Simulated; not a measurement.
Q: Neutral roentgenium, [Rn] 5f14 6d10 7s1. Calculated with a radial shooting solver on a logarithmic mesh with Libxc functionals: non-relativistic Kohn-Sham, r2SCAN, spin-polarised, spherical densities, point nucleus; meta-GGA in the generalised Kohn-Sham scheme. Every spin shell is full or empty, so the densities are truly spherical. Functionals are evaluated on that one density, not self-consistently. Rank these orbital-free kinetic functionals by their error against the exact value of the orbitals, and give that value: Thomas-Fermi, von Weizsacker, TF + vW, TF + vW/5, LC94, APBEK, revAPBEK, Perdew 92, Thakkar, LKT, PG1, DePristo-Kress, Ernzerhof.

A: Exact: 40075.5 hartree. From best to worst, with 100 (|E| - |E exact|)/|E exact| (equal figures are ties): LC94 +0.05, APBEK +0.06, revAPBEK +0.17, DePristo-Kress -0.19, Ernzerhof -0.44, Perdew 92 -0.61, Thakkar -0.85, TF + vW/5 +2.20, Thomas-Fermi -4.14, PG1 +10.95, LKT +14.09, TF + vW +27.56, von Weizsacker -68.30.

Cost: the calculation behind this took 0.6 s on one thread (processor not recorded).
